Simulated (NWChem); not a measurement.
|  | SMILES | formula | geometry optimised at |
|---|---|---|---|
| A | [F][Ba][Cl] | BaClF | PBE0/def2-SVP |
| B | [Sr]([Cl])[F] | SrClF | PBE0/def2-SVP |
| C | F[Te]Cl | TeClF | PBE0/def2-SVP |
| D | [F][Ca][Cl] | CaClF | PBE0/def2-SVP |

**Question.** Rank by vertical ionisation energy (ΔSCF), lowest first, as NWChem gives it at PBE/def2-SVP; def2 core potentials past Kr.

**Answer.** C (8.68 eV), A (9.23 eV), B (9.65 eV), D (10.11 eV)
